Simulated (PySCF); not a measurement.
Telling isomers of C$_{10}$H$_{8}$O apart by NMR

Level of theory: NMR shieldings at PBE0/pcSseg-1/GIAO, geometry: GFN2-xTB, in PySCF (one conformer, relativity neglected, no solvent, equivalent nuclei averaged).

Shifts are taken against calculated references (same method and geometry level): TMS for 1H (σ = 31.72 ppm) and 13C (σ = 186.93 ppm). Where no couplings were computed, multiplicities follow the n + 1 count of equivalent neighbours, and m marks all less simple cases (inequivalent or close neighbours, rings, F or P nearby). Shifts are as computed. Against solution values, carbons near 30 ppm lie about +3 ppm off and those near 130 ppm about +5 ppm. Of 1211 compounds with measured shifts, 218 miss one by over three times the rms of a fit or turn the order of signals round; such compounds aren't used in these exercises.

(1) Tabulate the signals of `CC#CC#CCc1ccco1`, `C1=C[C@@H]2C(c3ccco3)=C[C@H]12` and their relative energies.

(2) What is the quickest way to tell CC#CC#CCc1ccco1 from C1=C[C@@H]2C(c3ccco3)=C[C@H]12?

Results:

(1) 
```tsv
SMILES	carbon types	δC	δH	E rel. (kcal/mol)
CC#CC#CCc1ccco1	5×C 3×CH 1×CH2 1×CH3	156.4, 144.8, 118.8, 115.6, 80.5, 77.9, 75.1, 72.5, 22.1, 5.5	7.35 (m, 1H), 6.71 (m, 1H), 6.68 (m, 1H), 3.82 (s, 2H), 2.11 (s, 3H)	8.0
C1=C[C@@H]2C(c3ccco3)=C[C@H]12	2×C 8×CH	157.8, 155.1, 152.9, 152.3, 148.2, 139.2, 117.9, 114.5, 51.8, 50.7	7.57 (m, 1H), 7.06 (m, 1H), 6.94 (m, 1H), 6.82 (d, 1H), 6.67 (m, 1H), 6.65 (m, 1H), 4.09 (m, 1H), 4.04 (m, 1H)	0.0
```

Energies are electronic energies at PBE0/pcSseg-1 on these geometries, without zero-point or thermal terms, each for the one conformer computed, which needn't be the lowest.

(2) Both give the same number of carbon signals, but DEPT or the intensities differ. The first has an alkyne carbon (C) at 80.5 ppm, the second an allylic sp3 CH at 51.8 ppm. Their most deshielded carbons lie at 156.4 and 157.8 ppm.

Time and hardware: of two timed runs behind this (PBE0/pcSseg-1 NMR shielding; inputs of 19 atoms), the shorter took 45 s of wall time and the longer 58 s, on one thread of Arm Neoverse V1 or Intel Xeon Platinum 8488C. The hosts were shared, so the times are rough.
